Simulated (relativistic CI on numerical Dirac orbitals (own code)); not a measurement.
**Md XLVII: sensitivity of the levels to the model**

Base calculation: Dirac-Coulomb-Breit CI, KLI orbitals optimised for each configuration, model QED (radiative potential, 1s self-energy scaled to tabulated hydrogen-like ionisation energies), unscaled Slater integrals.

Configurations in the expansion (outside the closed core [Ar] 3d10): 4s2.4p6.4d10.4f9, 4s2.4p6.4d9.4f10, 4s2.4p5.4d10.4f10, 4s2.4p6.4d10.4f7.5s2, 4s.4p6.4d10.4f10, 4p6.4d10.4f11, 4p6.4d10.4f10.5s, 4p6.4d10.4f9.5s2. Levels of other configurations are missing.

Variants: (1) QED terms removed; (2) one mean potential for all configurations. Shifts of the energy above 4s2.4p6.4d10.4f9 4I°_15/2, in cm⁻¹, for the lowest level and the first level of each name with at least 55 % of one term (blank where a level changes its place among those of its configuration and J or its character, or is not in the variant):

```tsv
Level	Base	Δ(1)	Δ(2)
4s2.4p6.4d10.4f9 4I°_15/2	0	0	0
4s2.4p6.4d10.4f9 6H°_13/2	153830	-597	+112
4s2.4p6.4d10.4f9 4M°_21/2	202938	-570	+67
4s2.4p6.4d10.4f9 4M°_19/2	371020	-1160	+162
4s2.4p6.4d10.4f9 4P°_1/2	385540	-1113	+116
```

At this charge energies of transitions that change n are usually good to better than 1 %, and those within a shell (Δn = 0) to a few per cent.

Ionisation energy from the two ground configurations alone: base 2385.96 eV. The NIST ASD value (theoretical) is 2290 eV. The gap of more than 2 % comes from missing correlation, or from a tabulated value that is itself an estimate.

LS names give the leading component of a level, which can be under half, so a name can repeat, a term be missing and a line seem to break the LS rules.

Timing: 3 timed runs behind this took 0.91 to 1.1 s of wall time each, on one thread (processor not recorded).
